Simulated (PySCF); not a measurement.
Order these species by their calculated properties.

All species are isolated and taken at one optimised geometry, non-relativistic unless stated. Electronic properties by PySCF.

The conformers computed, where there is a choice (atom-mapped SMILES and torsion angles):
- `[O:1]=[S:2](=[O:3])([C:4]1=[CH:5][O:6][AlH2-:7][O+:8]=[CH:9]1)[C:10]([F:11])([F:12])[F:13]`: O1–S2–C4–C5 -156°, O1–S2–C10–F11 -174°
- `[CH3:1][C:2]#[N+:3][GaH2-:4][CH2:5][CH2:6][CH3:7]`: N3–Ga4–C5–C6 -61°, Ga4–C5–C6–C7 180°
- `[F:1][CH:2]([F:3])[C@@H:4]([SiH3:5])[CH2:6][SiH3:7]`: F1–C2–C4–Si5 -56°, C2–C4–C6–Si7 176°
- `[CH3:1][CH2:2][N:3]([CH3:4])[P:5]([CH3:6])[CH2:7][PH2:8]`: C1–C2–N3–C4 -71°, C2–N3–P5–C6 47°, N3–P5–C7–P8 93°, H–P8–C7–P5 163°, H–P8–C7–P5 68°
- `[SiH3:1][CH2:2][CH:3]([SiH3:4])[CH2:5][SiH3:6]`: Si1–C2–C3–Si4 -175°, C2–C3–C5–Si6 60°

The conformers of `C[NH][Ga]1[CH2]CC[CH2]1` aren't listed.

Question: Rank by smallest rotational constant, lowest first (PBE0-D3(BJ)/def2-SVP).
A. `BC1C[SiH2]C1`
B. `C[CH](C)[Zn][CH](C)C`
C. `CC#[N+][GaH2-][CH2]CC`
D. `O=S(=O)(C1=C[O][AlH2-][O+]=C1)C(F)(F)F`

Answer: D (0.387 GHz), C (0.653 GHz), B (0.793 GHz), A (2.761 GHz).

Q: Give the two extremes of that set in cm⁻¹.

A: `O=S(=O)(C1=C[O][AlH2-][O+]=C1)C(F)(F)F`: 0.0129 cm⁻¹; `BC1C[SiH2]C1`: 0.0921 cm⁻¹.

Question: Rank by lowest triplet excitation (Tamm–Dancoff), highest first (TDA PBE0/def2-SVPD at PBE0-D3(BJ)/def2-SVP geometries).
A. `FC(F)[C@@H]([SiH3])C[SiH3]`
B. `BC1C[SiH2]C1`
C. `CCN(C)P(C)CP`
D. `[SiH3]CC([SiH3])C[SiH3]`
E. `C[NH][Ga]1[CH2]CC[CH2]1`

Answer: A (7.37 eV), D (6.44 eV), B (5.36 eV), E (4.69 eV), C (4.17 eV).

Q: By how much do the two ends of that ranking differ?

A: By 3.20 eV, between `FC(F)[C@@H]([SiH3])C[SiH3]` and `CCN(C)P(C)CP`.

Question: Rank by static isotropic polarisability, lowest first (PBE0/def2-SVPD at PBE0-D3(BJ)/def2-SVP geometries).
A. `[SiH3]CC([SiH3])C[SiH3]`
B. `FC(F)[C@@H]([SiH3])C[SiH3]`
C. `CCN(C)P(C)CP`
D. `BC1C[SiH2]C1`
E. `C[NH][Ga]1[CH2]CC[CH2]1`

Answer: D (76.1 au), B (93.9 au), E (96.1 au), A (121.2 au), C (125.9 au).

Question: Rank by lowest singlet excitation, lowest first (TDDFT PBE0/def2-SVPD at PBE0-D3(BJ)/def2-SVP geometries).
A. `[SiH3]CC([SiH3])C[SiH3]`
B. `BC1C[SiH2]C1`
C. `CCN(C)P(C)CP`
D. `C[NH][Ga]1[CH2]CC[CH2]1`
E. `FC(F)[C@@H]([SiH3])C[SiH3]`

Answer: C (4.85 eV), D (5.30 eV), B (5.84 eV), A (6.73 eV), E (7.75 eV).

Q: By how much do the two ends of that ranking differ?

A: By 2.90 eV, between `FC(F)[C@@H]([SiH3])C[SiH3]` and `CCN(C)P(C)CP`.

Question: Rank by HOMO–LUMO gap, highest first (PBE0/def2-SVPD at PBE0-D3(BJ)/def2-SVP geometries).
A. `BC1C[SiH2]C1`
B. `[SiH3]CC([SiH3])C[SiH3]`
C. `C[NH][Ga]1[CH2]CC[CH2]1`
D. `C([C@H]([SiH3])C(F)F)[SiH3]`
E. `CCN(C)P(C)CP`

Answer: D (8.86 eV), B (7.85 eV), A (7.17 eV), C (6.62 eV), E (5.97 eV).

Question: Rank by HOMO energy, highest first (PBE0/def2-SVPD at PBE0-D3(BJ)/def2-SVP geometries).
A. `FC(F)[C@@H]([SiH3])C[SiH3]`
B. `N(P(C)CP)(CC)C`
C. `BC1C[SiH2]C1`
D. `[SiH3]CC([SiH3])C[SiH3]`
E. `C[NH][Ga]1[CH2]CC[CH2]1`

Answer: B (-5.58 eV), E (-6.63 eV), C (-7.42 eV), D (-7.79 eV), A (-8.68 eV).

Wall time of the runs: PBE0-D3(BJ)/def2-SVP geometry optimisation (4 runs, 14 to 21 atoms), 35 s to 6.2 min each on 1 to 2 threads; TDDFT PBE0/def2-SVPD (5 runs, 14 to 23 atoms), 73 s to 5.9 min each on one thread. They ran on various Arm Neoverse and Intel Xeon processors. Each time covers all that its run computed. The hosts were shared with other jobs, which can slow a run.
